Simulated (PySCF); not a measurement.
PySCF input for GeClBr, SMILES [Cl][Ge][Br] (connectivity only; charge and spin as stated), neutral, multiplicity 1, r2SCAN/def2-TZVPD. Coordinates come from a PBE-D3(BJ)/def2-TZVP optimisation.

```python
import numpy as np
from pyscf import gto, scf, dft, lo
from pyscf.data import radii
from pyscf.prop.polarizability import rks as pol

mol = gto.M(
    atom='''
    Ge    0.80560882    0.59471148    0.00000000
    Cl   -0.91466956    1.97475311    0.00000000
    Br   -0.29228856   -1.50290201    0.00000000
    ''',
    basis='def2-TZVPD',
    charge=0,
    spin=0,
    symmetry=True,
    max_memory=1600,
    verbose=4,
)
mf = dft.RKS(mol, xc='r2scan').density_fit(auxbasis='def2-universal-jkfit')
mf.grids.level = 4
mf.conv_tol = 1e-10
mf.max_cycle = 100
mf.kernel()
mf.analyze()

dm = mf.make_rdm1()
dma, dmb = (dm[0], dm[1]) if dm.ndim == 3 else (dm / 2, dm / 2)
S, Zs, sl = mol.intor('int1e_ovlp'), mol.atom_charges(), mol.aoslice_by_atom()[:, 2:]
def atom_sum(d, blocks=sl):
    return np.array([d[p0:p1].sum() for p0, p1 in blocks])
pop = {'Mulliken': (atom_sum(np.diag(dma @ S)), atom_sum(np.diag(dmb @ S)))}
for name, c in (('lowdin', lo.orth_ao(mol, 'lowdin', pre_orth_ao=None)), ('meta_lowdin', lo.orth_ao(mol, 'meta_lowdin'))):
    c = S @ c
    pop[name] = (atom_sum(np.diag(c.T @ dma @ c)), atom_sum(np.diag(c.T @ dmb @ c)))
orbo = mf.mo_coeff[:, mf.mo_occ > 0]
c = S @ lo.vec_lowdin(lo.iao.iao(mol, orbo), S)
ref = lo.iao.reference_mol(mol).aoslice_by_atom()[:, 2:]
pop['IAO'] = (atom_sum(np.diag(c.T @ dma @ c), ref), atom_sum(np.diag(c.T @ dmb @ c), ref))
for name, (a, b) in pop.items():
    print(name, 'charges', (Zs - a - b).round(4), 'spin', (a - b).round(4))
PS, RS = (dma + dmb) @ S, (dma - dmb) @ S
mayer = np.array([[(PS[a:b, c:d] * PS[c:d, a:b].T + RS[a:b, c:d] * RS[c:d, a:b].T).sum() for c, d in sl] for a, b in sl])
c = S @ lo.orth_ao(mol, 'lowdin', pre_orth_ao=None)
wa, wb = c.T @ dma @ c, c.T @ dmb @ c
wiberg = np.array([[2 * (wa[a:b, e:f]**2 + wb[a:b, e:f]**2).sum() for e, f in sl] for a, b in sl])
for i in range(mol.natm):
    for j in range(i):
        if max(mayer[i, j], wiberg[i, j]) > 0.1:
            print(f'bond order {mol.atom_symbol(j)}{j + 1}-{mol.atom_symbol(i)}{i + 1}: Mayer {mayer[i, j]:.3f}, Wiberg (Lowdin) {wiberg[i, j]:.3f}')
# multipoles about the centre of nuclear charge
Zn = np.array([gto.charge(mol.atom_pure_symbol(i)) for i in range(mol.natm)])
O = Zn @ mol.atom_coords() / Zn.sum()
R = mol.atom_coords() - O
with mol.with_common_orig(O):
    r, rr = mol.intor('int1e_r'), mol.intor('int1e_rr').reshape(3, 3, mol.nao, mol.nao)
dip = (Zs @ R - np.einsum('xij,ij->x', r, dma + dmb)) * 2.541746473
q2 = np.einsum('a,ax,ay->xy', Zs, R, R) - np.einsum('xyij,ij->xy', rr, dma + dmb)
quad = (1.5 * q2 - 0.5 * np.trace(q2) * np.eye(3)) * 1.3450342
print('dipole / D', dip.round(4), 'traceless quadrupole (Buckingham) / D A', quad.round(4))
# charges fitted to the electrostatic potential on shells of 1.4 to 2.0 van der Waals radii
rv = radii.VDW[Zn]
leb = dft.LebedevGrid.MakeAngularGrid(50)[:, :3]
pts = np.vstack([p for s in (1.4, 1.6, 1.8, 2.0) for i in range(mol.natm) for p in [mol.atom_coord(i) + s * rv[i] * leb]
                 for p in [p[(np.linalg.norm(p[:, None] - mol.atom_coords(), axis=2) >= s * rv - 1e-6).all(1)]]])
A = 1 / np.linalg.norm(pts[:, None] - mol.atom_coords(), axis=2)
V = A @ Zs - np.hstack([np.einsum('gij,ij->g', mol.intor('int1e_grids', grids=p), dma + dmb) for p in np.array_split(pts, 40)])
n = mol.natm
esp = np.linalg.solve(np.block([[A.T @ A, np.ones((n, 1))], [np.ones((1, n)), np.zeros((1, 1))]]), np.r_[A.T @ V, mol.charge])[:n]
print('ESP charges', esp.round(4))
p = pol.Polarizability(mf)
p.max_cycle_cphf = 60
try:
    alpha = p.polarizability()
except RuntimeError as err:
    print('polarisability failed:', err)
```

Output:

```
PySCF version 2.14.0

[INPUT] verbose = 4
[INPUT] num. atoms = 3
[INPUT] num. electrons = 84
[INPUT] charge = 0
[INPUT] spin (= nelec alpha-beta = 2S) = 0
[INPUT] symmetry True subgroup None
[INPUT] Mole.unit = angstrom
[INPUT] Symbol           X                Y                Z      unit          X                Y                Z       unit  Magmom
[INPUT]  1 Ge     0.805608820000   0.594711480000   0.000000000000 AA    1.522380033334   1.123841820335   0.000000000000 Bohr   0.0
[INPUT]  2 Cl    -0.914669560000   1.974753110000   0.000000000000 AA   -1.728474962876   3.731742541533   0.000000000000 Bohr   0.0
[INPUT]  3 Br    -0.292288560000  -1.502902010000   0.000000000000 AA   -0.552345327744  -2.840073190958   0.000000000000 Bohr   0.0

nuclear repulsion = 469.984309256315
point group symmetry = Cs
symmetry origin: [ 2.69960879e-09 -2.69960849e-09  0.00000000e+00]
symmetry axis x: [1.00000000e+00 1.70218326e-09 0.00000000e+00]
symmetry axis y: [-1.70218326e-09  1.00000000e+00  0.00000000e+00]
symmetry axis z: [0. 0. 1.]
num. orbitals of irrep A' = 105
num. orbitals of irrep A" = 52
number of shells = 53
number of NR pGTOs = 290
number of NR cGTOs = 157
basis = def2-TZVPD
ecp = {}


******** <class 'pyscf.df.df_jk.DFSymAdaptedRKS'> ********
method = DFSymAdaptedRKS
initial guess = minao
damping factor = 0
level_shift factor = 0
DIIS = <class 'pyscf.scf.diis.CDIIS'>
diis_start_cycle = 1
diis_space = 8
diis_damp = 0
SCF conv_tol = 1e-10
SCF conv_tol_grad = None
SCF max_cycles = 100
direct_scf = False
XC library pyscf.dft.libxc version 7.1.2
    S. Lehtola, C. Steigemann, M. J. T. Oliveira, and M. A. L. Marques,  SoftwareX 7, 1–5 (2018)
XC functionals = r2scan
    J. W. Furness, A. D. Kaplan, J. Ning, J. P. Perdew, and J. Sun,  J. Phys. Chem. Lett. 11, 8208–8215 (2020)
    J. W. Furness, A. D. Kaplan, J. Ning, J. P. Perdew, and J. Sun,  J. Phys. Chem. Lett. 11, 9248–9248 (2020)
    J. W. Furness, A. D. Kaplan, J. Ning, J. P. Perdew, and J. Sun,  J. Phys. Chem. Lett. 11, 8208–8215 (2020)
    J. W. Furness, A. D. Kaplan, J. Ning, J. P. Perdew, and J. Sun,  J. Phys. Chem. Lett. 11, 9248–9248 (2020)
radial grids:
    Treutler-Ahlrichs [JCP 102, 346 (1995); DOI:10.1063/1.469408] (M4) radial grids

becke partition: Becke, JCP 88, 2547 (1988); DOI:10.1063/1.454033
pruning grids: <function nwchem_prune>
grids dens level: 4
symmetrized grids: True
atomic radii adjust function: <function treutler_atomic_radii_adjust>
small_rho_cutoff = 0
Freeze 0 electrons in irreps []
    84 free electrons in irreps A' A"
Set gradient conv threshold to 1e-05
Initial guess from minao.
tot grids = 89064
init E= -5109.81588689358
HOMO (A') = -0.265339105155906  LUMO (A") = -0.122372215011069  gap/eV = 3.89033
cycle= 1 E= -5111.32471714929  delta_E= -1.51  |g|= 0.816  |ddm|= 1.68
HOMO (A') = -0.23754200646017  LUMO (A") = -0.184057058611211  gap/eV = 1.45540
cycle= 2 E= -5110.944767003  delta_E= 0.38  |g|=  1.5  |ddm|= 1.68
HOMO (A') = -0.258302451821397  LUMO (A") = -0.127373559467486  gap/eV = 3.56276
cycle= 3 E= -5111.38499852756  delta_E= -0.44  |g|= 0.294  |ddm|= 1.35
HOMO (A') = -0.263069117514069  LUMO (A") = -0.1455338034762  gap/eV = 3.19830
cycle= 4 E= -5111.40838700474  delta_E= -0.0234  |g|= 0.0579  |ddm|= 0.314
HOMO (A') = -0.265995958366877  LUMO (A") = -0.145295358569525  gap/eV = 3.28443
cycle= 5 E= -5111.40927878114  delta_E= -0.000892  |g|= 0.0159  |ddm|= 0.0608
HOMO (A') = -0.265398183152377  LUMO (A") = -0.145483078184325  gap/eV = 3.26306
cycle= 6 E= -5111.40934102615  delta_E= -6.22e-05  |g|= 0.0102  |ddm|= 0.0283
HOMO (A') = -0.265323072776472  LUMO (A") = -0.145060337484471  gap/eV = 3.27252
cycle= 7 E= -5111.40936969547  delta_E= -2.87e-05  |g|= 0.00135  |ddm|= 0.0109
HOMO (A') = -0.265164949850314  LUMO (A") = -0.144837320423862  gap/eV = 3.27428
cycle= 8 E= -5111.40937018414  delta_E= -4.89e-07  |g|= 0.000443  |ddm|= 0.0017
HOMO (A') = -0.265216118024058  LUMO (A") = -0.144880769305226  gap/eV = 3.27449
cycle= 9 E= -5111.40937023499  delta_E= -5.08e-08  |g|= 0.000107  |ddm|= 0.000502
HOMO (A') = -0.265214038022927  LUMO (A") = -0.144884358112154  gap/eV = 3.27434
cycle= 10 E= -5111.40937023919  delta_E= -4.2e-09  |g|= 1.76e-05  |ddm|= 0.000158
HOMO (A') = -0.265213815795441  LUMO (A") = -0.144883784357203  gap/eV = 3.27435
cycle= 11 E= -5111.40937023928  delta_E= -9.46e-11  |g|= 6e-06  |ddm|= 2.66e-05
HOMO (A') = -0.265214362919967  LUMO (A") = -0.144883929050481  gap/eV = 3.27436
Extra cycle  E= -5111.40937023928  delta_E=    0  |g|= 6.77e-06  |ddm|= 1.16e-05
converged SCF energy = -5111.40937023928
**** SCF Summaries ****
Total Energy =                       -5111.409370239281998
Nuclear Repulsion Energy =             469.984309256314759
One-electron Energy =                -8050.498814118772316
Two-electron Energy =                 2469.105134623175218
Two-electron Coulomb Energy =         2667.695747451569332
DFT Exchange-Correlation Energy =     -198.590612828394256
[...]
MO #125 (A" #42), energy= 1.98630372287124 occ= 0
MO #126 (A' #84), energy= 2.00202814268729 occ= 0
MO #127 (A' #85), energy= 2.0188097866008 occ= 0
MO #128 (A' #86), energy= 2.05835141515795 occ= 0
MO #129 (A" #43), energy= 2.09640194826207 occ= 0
MO #130 (A' #87), energy= 2.10040885043289 occ= 0
MO #131 (A" #44), energy= 2.12718285195345 occ= 0
MO #132 (A' #88), energy= 2.16132914070735 occ= 0
MO #133 (A" #45), energy= 2.31207993063496 occ= 0
MO #134 (A' #89), energy= 2.34642450502193 occ= 0
MO #135 (A" #46), energy= 2.37122225791597 occ= 0
MO #136 (A' #90), energy= 2.43034252535927 occ= 0
MO #137 (A' #91), energy= 2.45685460205494 occ= 0
MO #138 (A' #92), energy= 2.72049988041991 occ= 0
MO #139 (A" #47), energy= 2.76795995208636 occ= 0
MO #140 (A' #93), energy= 2.76857993041967 occ= 0
MO #141 (A" #48), energy= 2.83536679413788 occ= 0
MO #142 (A' #94), energy= 2.88925689573086 occ= 0
MO #143 (A' #95), energy= 2.94728978695118 occ= 0
MO #144 (A" #49), energy= 3.72308482992032 occ= 0
MO #145 (A' #96), energy= 4.00374728571113 occ= 0
MO #146 (A" #50), energy= 4.21086458493085 occ= 0
MO #147 (A' #97), energy= 4.21375291818991 occ= 0
MO #148 (A" #51), energy= 4.22985910919428 occ= 0
MO #149 (A' #98), energy= 4.25577481202837 occ= 0
MO #150 (A' #99), energy= 4.26961107636849 occ= 0
MO #151 (A' #100), energy= 4.60664477952569 occ= 0
MO #152 (A' #101), energy= 5.21158349736502 occ= 0
MO #153 (A' #102), energy= 7.53356285097481 occ= 0
MO #154 (A" #52), energy= 10.8153343752328 occ= 0
MO #155 (A' #103), energy= 10.8525655384523 occ= 0
MO #156 (A' #104), energy= 11.1411847624783 occ= 0
MO #157 (A' #105), energy= 25.2452289036475 occ= 0
 ** Mulliken pop on meta-lowdin orthogonal AOs  **
 ** Mulliken pop  **
pop of  0 Ge 1s           1.99998
pop of  0 Ge 2s           1.99970
pop of  0 Ge 3s           1.99904
pop of  0 Ge 4s           1.84350
pop of  0 Ge 5s           0.00762
pop of  0 Ge 6s           0.00087
pop of  0 Ge 7s           0.00030
pop of  0 Ge 2px          1.99995
pop of  0 Ge 2py          1.99995
pop of  0 Ge 2pz          1.99995
pop of  0 Ge 3px          1.99983
pop of  0 Ge 3py          1.99982
pop of  0 Ge 3pz          1.99982
pop of  0 Ge 4px          0.74968
pop of  0 Ge 4py          0.53915
pop of  0 Ge 4pz          0.31437
pop of  0 Ge 5px          0.00457
pop of  0 Ge 5py          0.01031
pop of  0 Ge 5pz          0.00116
pop of  0 Ge 6px          0.00021
pop of  0 Ge 6py          0.00035
pop of  0 Ge 6pz          0.00012
pop of  0 Ge 3dxy         1.99925
pop of  0 Ge 3dyz         1.99946
pop of  0 Ge 3dz^2        1.99942
pop of  0 Ge 3dxz         1.99948
pop of  0 Ge 3dx2-y2      1.99939
pop of  0 Ge 4dxy         0.00479
pop of  0 Ge 4dyz         0.00339
pop of  0 Ge 4dz^2        0.00309
pop of  0 Ge 4dxz         0.00249
pop of  0 Ge 4dx2-y2      0.00480
pop of  0 Ge 5dxy         0.00214
pop of  0 Ge 5dyz         0.00221
pop of  0 Ge 5dz^2        0.00206
pop of  0 Ge 5dxz         0.00192
pop of  0 Ge 5dx2-y2      0.00271
pop of  0 Ge 6dxy         0.00038
pop of  0 Ge 6dyz         0.00004
pop of  0 Ge 6dz^2        0.00006
pop of  0 Ge 6dxz         0.00003
pop of  0 Ge 6dx2-y2      0.00010
pop of  0 Ge 7dxy         0.00011
pop of  0 Ge 7dyz         0.00012
pop of  0 Ge 7dz^2        0.00008
pop of  0 Ge 7dxz         0.00007
pop of  0 Ge 7dx2-y2      0.00027
pop of  0 Ge 4f-3         0.00095
pop of  0 Ge 4f-2         0.00061
pop of  0 Ge 4f-1         0.00032
pop of  0 Ge 4f+0         0.00055
pop of  0 Ge 4f+1         0.00045
pop of  0 Ge 4f+2         0.00013
pop of  0 Ge 4f+3         0.00112
pop of  1 Cl 1s           1.99999
pop of  1 Cl 2s           1.99978
pop of  1 Cl 3s           1.89365
pop of  1 Cl 4s           0.00220
pop of  1 Cl 5s           0.00090
pop of  1 Cl 6s           0.00030
pop of  1 Cl 2px          1.99993
pop of  1 Cl 2py          1.99994
pop of  1 Cl 2pz          1.99994
pop of  1 Cl 3px          1.72170
pop of  1 Cl 3py          1.78531
pop of  1 Cl 3pz          1.83892
pop of  1 Cl 4px          0.00193
pop of  1 Cl 4py          0.00210
pop of  1 Cl 4pz          0.00038
pop of  1 Cl 5px          0.00055
pop of  1 Cl 5py          0.00041
pop of  1 Cl 5pz          0.00035
pop of  1 Cl 6px          0.00018
pop of  1 Cl 6py          0.00015
pop of  1 Cl 6pz          0.00023
pop of  1 Cl 7px          0.00005
pop of  1 Cl 7py          0.00007
pop of  1 Cl 7pz          0.00006
pop of  1 Cl 3dxy         0.00619
pop of  1 Cl 3dyz         0.00137
pop of  1 Cl 3dz^2        0.00198
pop of  1 Cl 3dxz         0.00217
pop of  1 Cl 3dx2-y2      0.00322
pop of  1 Cl 4dxy         0.00062
pop of  1 Cl 4dyz         0.00013
pop of  1 Cl 4dz^2        0.00028
pop of  1 Cl 4dxz         0.00031
pop of  1 Cl 4dx2-y2      0.00048
pop of  1 Cl 5dxy         0.00013
pop of  1 Cl 5dyz         0.00001
pop of  1 Cl 5dz^2        0.00011
pop of  1 Cl 5dxz         0.00005
pop of  1 Cl 5dx2-y2      0.00021
pop of  1 Cl 4f-3         0.00030
pop of  1 Cl 4f-2         0.00013
pop of  1 Cl 4f-1         0.00007
pop of  1 Cl 4f+0         0.00006
pop of  1 Cl 4f+1         0.00010
pop of  1 Cl 4f+2         0.00001
pop of  1 Cl 4f+3         0.00023
pop of  2 Br 1s           1.99997
pop of  2 Br 2s           1.99931
pop of  2 Br 3s           1.99899
pop of  2 Br 4s           1.93033
pop of  2 Br 5s           0.00273
pop of  2 Br 6s           0.00191
pop of  2 Br 7s           0.00072
pop of  2 Br 2px          1.99998
pop of  2 Br 2py          1.99998
pop of  2 Br 2pz          1.99998
pop of  2 Br 3px          1.99980
pop of  2 Br 3py          1.99976
pop of  2 Br 3pz          1.99979
pop of  2 Br 4px          1.85345
pop of  2 Br 4py          1.59630
pop of  2 Br 4pz          1.82543
pop of  2 Br 5px          0.00167
pop of  2 Br 5py          0.00273
pop of  2 Br 5pz          0.00043
pop of  2 Br 6px          0.00039
pop of  2 Br 6py          0.00048
pop of  2 Br 6pz          0.00031
pop of  2 Br 7px          0.00020
pop of  2 Br 7py          0.00016
pop of  2 Br 7pz          0.00019
pop of  2 Br 3dxy         1.99987
pop of  2 Br 3dyz         1.99987
pop of  2 Br 3dz^2        1.99988
pop of  2 Br 3dxz         1.99988
pop of  2 Br 3dx2-y2      1.99987
pop of  2 Br 4dxy         0.00436
pop of  2 Br 4dyz         0.00236
pop of  2 Br 4dz^2        0.00172
pop of  2 Br 4dxz         0.00084
pop of  2 Br 4dx2-y2      0.00352
pop of  2 Br 5dxy         0.00027
pop of  2 Br 5dyz         0.00018
pop of  2 Br 5dz^2        0.00015
pop of  2 Br 5dxz         0.00014
pop of  2 Br 5dx2-y2      0.00054
pop of  2 Br 6dxy         0.00014
pop of  2 Br 6dyz         0.00006
pop of  2 Br 6dz^2        0.00005
pop of  2 Br 6dxz         0.00006
pop of  2 Br 6dx2-y2      0.00022
pop of  2 Br 7dxy         0.00010
pop of  2 Br 7dyz         0.00009
pop of  2 Br 7dz^2        0.00001
pop of  2 Br 7dxz         0.00004
pop of  2 Br 7dx2-y2      0.00012
pop of  2 Br 4f-3         0.00029
pop of  2 Br 4f-2         0.00014
pop of  2 Br 4f-1         0.00016
pop of  2 Br 4f+0         0.00009
pop of  2 Br 4f+1         0.00005
pop of  2 Br 4f+2         0.00007
pop of  2 Br 4f+3         0.00044
 [note: PySCF takes these on meta-Lowdin orbitals]
 ** Mulliken atomic charges  **
charge of    0Ge =      0.49774
charge of    1Cl =     -0.26719
charge of    2Br =     -0.23056
Dipole moment(X, Y, Z, Debye):  1.83176,  0.37066,  0.00000
Mulliken charges [ 0.5943 -0.3289 -0.2654] spin [0. 0. 0.]
lowdin charges [ 0.1772 -0.1211 -0.0561] spin [0. 0. 0.]
meta_lowdin charges [ 0.4977 -0.2672 -0.2306] spin [0. 0. 0.]
IAO charges [ 0.5034 -0.28   -0.2234] spin [0. 0. 0.]
bond order Ge1-Cl2: Mayer 1.015, Wiberg (Lowdin) 2.180
bond order Ge1-Br3: Mayer 1.044, Wiberg (Lowdin) 2.172
bond order Cl2-Br3: Mayer 0.001, Wiberg (Lowdin) 0.417
dipole / D [1.8318 0.3707 0.    ] traceless quadrupole (Buckingham) / D A [[ 0.8592  2.8058  0.    ]
 [ 2.8058 -4.0654  0.    ]
 [ 0.      0.      3.2062]]
ESP charges [ 0.2897 -0.1514 -0.1383]
Isotropic polarizability 71.2716059075
Polarizability anisotropy 36.3363120626
```

The run converged.

Cost: roughly 90 core-seconds.
